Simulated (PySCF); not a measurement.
A survey of ²⁹Si NMR shifts

Fast rotation and ring inversion assumed for equivalent nuclei, no relativistic terms, single conformer, no solvent model. Coordinates at the GFN2-xTB level; shielding tensors at PBE0/pcSseg-1 (GIAO); PySCF 2.14.

Shieldings were converted by a linear fit to measured shifts: ²⁹Si (scatter 8.9 ppm rms, 25.8 ppm with the 6 outliers that the fit left out vs TMS, solution or neat liquid). Occasional misses reach two or three times the rms, and more in compound classes unlike the fitted ones.

(1) Give the ²⁹Si shifts of `[SiH3]N[SiH2]c1ccccc1`, `C[C@@H](CCC[SiH3])[S@](C)=O`, `C=N[SiH2][C@@H]1C[C@@H]1C(F)(F)F`, `CC[SiH2][C@@H](C)C[S@](C)=O`.

(2) Order these by ²⁹Si shift, lowest first.
A. [SiH3]OCc1ncon1
B. Cl[C@@H]1C[SiH2]1
C. CCC(C)(C)O[SiH2]SC
D. C=C[P@]1(=N)CC[Si@@H](F)CC1
E. C=C/N=C\[C@@H]([SiH3])C(F)(F)F

## Answers

(1) 
```tsv
compound	environment	δ (ppm)
[SiH3:1][NH:2][SiH2:3][c:4]1[cH:5][cH:6][cH:7][cH:8][cH:9]1	Si3: silicon bonded to C, N, 2 H	-34.2
[SiH3:1][NH:2][SiH2:3][c:4]1[cH:5][cH:6][cH:7][cH:8][cH:9]1	Si1: silicon bonded to N, 3 H	-53.4
C[C@@H](CCC[SiH3])[S@](C)=O	silicon bonded to C, 3 H	-65.0
C=N[SiH2][C@@H]1C[C@@H]1C(F)(F)F	silicon bonded to C, N, 2 H	-32.3
CC[SiH2][C@@H](C)C[S@](C)=O	silicon bonded to 2 C, 2 H	-31.5
```

(2) B (-122.3 ppm, silicon bonded to 2 C, 2 H, in a 3-membered ring), E (-61.0 ppm, silicon bonded to C, 3 H), A (-37.8 ppm, silicon bonded to O, 3 H), C (-23.6 ppm, silicon bonded to O, S, 2 H), D (5.3 ppm, silicon bonded to 2 C, F, H, in a 6-membered ring).

Run times: 9 timed runs behind this (PBE0/pcSseg-1 NMR shielding; inputs of 9 to 25 atoms) needed 11 s to 2.1 min of wall time each (median 75 s), on one thread of various AMD EPYC, Arm Neoverse and Intel Xeon processors. The hosts were shared with other jobs.
